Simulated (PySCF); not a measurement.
Isomers of C7H4F2O. Computed, not measured: TDDFT CAM-B3LYP/def2-SVPD, vertical, gas phase, core orbitals frozen in the response (PySCF). Geometries: GFN2-xTB; one conformer of each isolated species. Triplets are in the Tamm–Dancoff approximation. 'Strongest' means the level of largest summed f among the lowest 8 singlets; it needn't be the same kind of state in each.

Question: Rank by computed HOMO energy, lowest first.
A. `C=C1C(F)=CC(=O)C=C1F`
B. `C#CC#C/C=C\OC(F)F`
C. `C=C1C=CC(=O)C(F)=C1F`
D. `O=C(F)c1cccc(F)c1`
E. `C#C[C@H](c1cc1=O)C(F)F`

Answer: D (-9.22 eV), A (-9.01 eV), C (-8.84 eV), E (-8.50 eV), B (-8.15 eV).

```csv
SMILES,HOMO (eV),strongest (eV),f (S1),f (strongest),first f ≥ 0.01 (nm),S1 mainly
O=C(F)c1cccc(F)c1,-9.22,6.74,0.049,0.45,252,H→L (80%)
C=C1C(F)=CC(=O)C=C1F,-9.01,4.83,0.000,0.64,257,H-1→L (91%)
C=C1C=CC(=O)C(F)=C1F,-8.84,4.76,0.000,0.57,296,H-1→L (92%)
C#C[C@H](c1cc1=O)C(F)F,-8.50,6.69,0.000,0.09,187,H→L (95%)
C#CC#C/C=C\OC(F)F,-8.15,6.11,0.006,0.79,279,H-1→L (48%)
```

H and L stand for HOMO and LUMO.

- `O=C(F)c1cccc(F)c1`: Löwdin shares by element: HOMO carbon 54% or more, fluorine 11% or more (atoms not listed hold the other 34%); LUMO carbon 45% or more, oxygen 14% (atoms not listed hold the other 41%).
- `C=C1C(F)=CC(=O)C=C1F`: Löwdin shares by element: HOMO carbon 44% or more, oxygen 18% (atoms not listed hold the other 38%); LUMO carbon 46% or more, oxygen 14% (atoms not listed hold the other 40%).
- `C=C1C=CC(=O)C(F)=C1F`: Löwdin shares by element: HOMO carbon 48% or more, oxygen 14% (atoms not listed hold the other 37%); LUMO carbon 46% or more, oxygen 15% (atoms not listed hold the other 39%).
- `C#C[C@H](c1cc1=O)C(F)F`: Löwdin shares by element: HOMO oxygen 52%, carbon 40% or more; LUMO carbon 72% or more, hydrogen 7% or more (atoms not listed hold the other 21%).
- `C#CC#C/C=C\OC(F)F`: Löwdin shares by element: HOMO carbon 62% or more (atoms not listed hold the other 38%); LUMO carbon 62% or more (atoms not listed hold the other 38%).

Run times: 5 timed runs behind this (TDDFT CAM-B3LYP/def2-SVPD; inputs of 14 atoms) took 53 s to 2.8 min of wall time each (median 77 s), on one thread of Arm Neoverse V2 or Intel Xeon Platinum 8375C (where recorded). Some hosts were shared with other jobs, which can slow a run.
